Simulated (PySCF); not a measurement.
C$_{2}$H$_{8}$Si, charge -1, doublet, at a GFN2-xTB geometry (a state made from the parent by changing its charge; the spin is typed, not shown lowest) (in this run its highest filled SCF level lies above zero, so its values depend strongly on the basis, on diffuse functions most of all). Base run: BLYP/STO-3G (PySCF).

Input for PySCF:
```python
from pyscf import gto, scf, dft

mol = gto.Mole()
mol.atom = '''
    Si    0.036509   -0.433586   -0.365069
    C     1.531917    0.704416    0.028610
    C    -1.590660   -0.005894    0.559959
    H     0.467240   -1.527358    0.704050
    H    -0.371868    0.395331   -1.656872
    H     1.346210    1.751742   -0.212706
    H     2.390660    0.390371   -0.565822
    H     1.838065    0.660492    1.074445
    H    -2.376140   -0.693960    0.245314
    H    -1.949584    1.002029    0.348119
    H    -1.503247   -0.099576    1.643014
'''
mol.basis = 'sto-3g'
mol.charge = -1
mol.spin = 1
mol.verbose = 4
mol.build()

mf = dft.UKS(mol)
mf.xc = 'blyp'
mf.kernel()
mf.analyze()
```

Variants of this job, named by their change:

| change | ΔE vs base (kcal/mol) | <S^2> | SCF cycles | outcome |
|---|---|---|---|---|
| base | 0.000 | 0.753 | 8 | converged |
| charge = -2; multiplicity = 1 | 354.6 | 0.000 | 9 | converged |
| charge = 1; multiplicity = 2 | 56.53 | 0.752 | 10 | converged |
| charge = -1; multiplicity = 6; reference = restricted open-shell | - | - | 50 | not converged |
| charge = -1; multiplicity = 4 | 251.3 | 3.754 | 11 | converged |
| reference = restricted open-shell | 0.390 | 0.750 | 8 | converged |
| charge = 0; multiplicity = 1 | -121.9 | 0.000 | 8 | converged |
| charge = 0; multiplicity = 3 | -9.74 | 2.005 | 10 | converged |
| charge = -1; multiplicity = 6 | 535.1 | 8.753 | 13 | converged |

Open shells are given as the SCF converged; they aren't shown to be the lowest states, and a large step between rows can be another state.

All states are at the same geometry, so the differences are vertical. Another spin state of an ion may lie lower. Anions depend strongly on diffuse functions, and one that lies above the neutral species isn't bound at this level. A row whose <S^2> is well above S(S+1) is a mixture of spin states.
